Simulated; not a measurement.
Dispersion coefficients C6 (hartree bohr^6) between ground-configuration atoms and ions, from the Casimir-Polder integral (3/pi) of alpha_A(iw) alpha_B(iw). Calculated with a radial shooting solver on a logarithmic mesh with Libxc functionals: scalar-relativistic Kohn-Sham, LB94 model potential, spin-unpolarised, spherical densities, finite nucleus; Fermi nuclear charge, rms radius of each element as measured or else 0.836 A^(1/3) + 0.57 fm. Response by self-consistent Sternheimer equations with the Hartree and adiabatic LDA kernel, the relativistic mass of each level held fixed and spin-orbit coupling left out. For heavy and open-shell atoms this level of theory can miss by tens of per cent.

\begin{tabular}{lrrrrrr}
C6 & Xe+ & H & Ra & K3+ & Se+ & Ir \\ \hline
Xe+ & 152.2 &  &  &  &  &  \\
H & 37.41 & 10.06 &  &  &  &  \\
Ra & 542.2 & 157.6 & 2903 &  &  &  \\
K3+ & 34.39 & 7.792 & 107.2 & 8.328 &  &  \\
Se+ & 112.2 & 28.02 & 410.5 & 24.98 & 82.99 &  \\
Ir & 236.4 & 61.70 & 964.0 & 50.95 & 175.9 & 384.1 \\
\end{tabular}

Static polarisabilities (bohr^3): Xe+ ([Kr] 4d10 5s2 5p5) 17.68, H (1s1) 6.112, Ra ([Rn] 7s2) 168.4, K3+ ([Ne] 3s2 3p4) 3.042, Se+ ([Ar] 3d10 4s2 4p3) 13.74, Ir ([Xe] 4f14 5d7 6s2) 37.41. The combination rule 2 Ca Cb / ((alpha_b/alpha_a) Ca + (alpha_a/alpha_b) Cb) gives 24.69 for Se+-K3+, against 24.98 from the integral.

Cost: 6 timed runs behind this took 0.05 to 0.99 s of wall time each (median 0.49 s), on one thread (processor not recorded).
